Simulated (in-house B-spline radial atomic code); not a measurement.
Ionisation energies along the 41-electron series, configuration 1s2 2s2 2p6 3s2 3p6 3d10 4s2 4p6 4d3/2(4) 4d5/2(1), as differences of self-consistent energies. Dirac energy differences include first-order Breit, QED and recoil terms. NIST's values go from ground level to ground level; the uncertainty of those that are theory runs from under 0.1 % in few-electron ions to several per cent in heavy many-electron ones. Computed with a radial B-spline atomic code at the basis-set limit: Dirac-Hartree-Fock, jj configuration that fills j = l - 1/2 first, finite nuclei.

For ions that NIST doesn't list, the configuration is carried over from the isoelectronic series.

A number in brackets counts the electrons of a j subshell.

| ion | configuration after | ionisation energy (eV) | IE/(q+1)² (eV) | -ε less Coulomb ΔSCF (eV) | Breit and QED recoil part (eV) |
| --- | --- | --- | --- | --- | --- |
| Rg70+ | [Kr] 4d3/2(4) | 5190.2 | 1.0296 | 1.2035 | -3.8679 |
| Cn71+ | [Kr] 4d3/2(4) | 5326.3 | 1.0274 | 1.2038 | -4.0269 |
| Fl73+ | [Kr] 4d3/2(4) | ? | ? | ? | ? |
| Mc74+ | [Kr] 4d3/2(4) | 5744.9 | 1.0213 | 1.204 | -4.5282 |
| Lv75+ | [Kr] 4d3/2(4) | 5888.0 | 1.0194 | 1.204 | -4.7035 |
| Ts76+ | [Kr] 4d3/2(4) | ? | ? | ? | ? |
| Og77+ | [Kr] 4d3/2(4) | 6179.4 | 1.0157 | 1.2036 | -5.0666 |

Question: Fill in the row of Fl73+.

Answer: ionisation energy (eV): 5603.6; IE/(q+1)² (eV): 1.0233; -ε less Coulomb ΔSCF (eV): 1.204; Breit and QED recoil part (eV): -4.357.

Question: Fill in the row of Ts76+.

Answer: ionisation energy (eV): 6032.8; IE/(q+1)² (eV): 1.0175; -ε less Coulomb ΔSCF (eV): 1.2038; Breit and QED recoil part (eV): -4.8829.

Run times: 14 timed runs behind this needed 0.32 to 1.1 s of wall time each (median 0.46 s), on one thread (processor not recorded).
